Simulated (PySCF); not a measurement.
**Distorted geometries of Hg(NC)2**

Hg(NC)2 (singlet). PySCF 2.14.0, RKS B3LYP, Hg def2-SVP with ECP60, N def2-SVP, C def2-SVP; non-relativistic Hamiltonian with scalar-relativistic core potentials where named; density fitting; no spin-orbit coupling. Relaxed geometry:

```xyz
5

Hg    0.0000    0.0000    0.0000
N     0.0000    0.0000    1.9709
C     0.0000    0.0000    3.1519
N     0.0000    0.0000   -1.9709
C     0.0000    0.0000   -3.1519
```

**Question.** Order these distorted geometries by energy above the relaxed one, lowest first.
A.
```xyz
5

Hg   -0.0246    0.0174   -0.0976
N     0.0095    0.1016    1.9044
C    -0.0162   -0.0579    3.2130
N     0.0254   -0.0720   -2.0025
C     0.0060    0.0109   -3.0173
```
B.
```xyz
5

Hg   -0.0076   -0.0379   -0.0590
N    -0.2179   -0.2052    2.0647
C    -0.1246    0.1925    3.0747
N     0.2546    0.2229   -1.9713
C     0.0955   -0.1723   -3.1092
```
C.
```xyz
5

Hg    0.0516    0.0267   -0.0061
N     0.0421    0.0241    1.9841
C    -0.0508   -0.0413    3.1380
N     0.0020    0.0368   -1.9215
C    -0.0448   -0.0463   -3.1944
```

**Answer.** C (0.47 eV), B (0.98 eV), A (2.93 eV).

**Question.** Which forces (eV/Å) act in the one that lies 2.93 eV up?

**Answer.** 
```
Hg    0.19  -0.03   2.34
N    -0.30  -1.19   8.90
C     0.19   1.18  -9.58
N     0.43  -2.30  28.88
C    -0.51   2.34 -30.53
```
Forces carry noise of the integration grid, about 0.01 to 0.03 eV/Å.

Cost: 4 timed runs behind this (inputs of 5 atoms) took 1.6 to 4 s of wall time each, on 2 threads of Arm Neoverse V2. The hosts were shared with other jobs.
